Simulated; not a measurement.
Reactions of BClFHS, SMILES `FB(S)Cl`.

Isolated molecules relaxed with PBE0-D4/def2-TZVP; ΔE leaves out vibrations. CBS: MP2 limit from def2 TZ/QZ plus the TZ coupled-cluster correction, frozen cores. This one scheme is used for every species. DFT in def2-TZVPP. Each species was taken in one conformer, which may not be the lowest.

```tsv
reaction	CCSD/CBS(def2) (kJ/mol)	ωB97X-V (kJ/mol)	MP2/CBS(def2) (kJ/mol)	CCSD(T)/CBS(def2) (kJ/mol)
`FB(S)Cl` + H₂O → `OB(S)Cl` + H–F	4	6	0	3
`FB(S)Cl` + H₂S → `SB(S)Cl` + H–F	62	69	47	57
`FB(S)Cl` + CH₃SH → `CSB(F)Cl` + H₂S	-7	-7	-9	-8
`FB(S)Cl` + CH₃OH → `COB(S)Cl` + H–F	-4	2	-11	-6
`FB(S)Cl` + `C=N` → `C=NB(F)Cl` + H₂S	-7	-7	-4	-5
`FB(S)Cl` + silanol → `FB(S)O[SiH3]` + HCl	-54	-50	-46	-51
`FB(S)Cl` + disilane → `FB(S)[SiH2][SiH3]` + HCl	95	97	100	93
```

Largest T1 diagnostic: 0.015, for `FB(S)[SiH2][SiH3]`.

Wall times of runs on species here: PBE0-D4/def2-TZVP vibrational analysis (16 runs), 0.8 s to 3.5 min each. They ran on 2 to 4 threads of various AMD EPYC, Arm Neoverse and Intel Xeon processors (where recorded). Some shared hosts; development build.
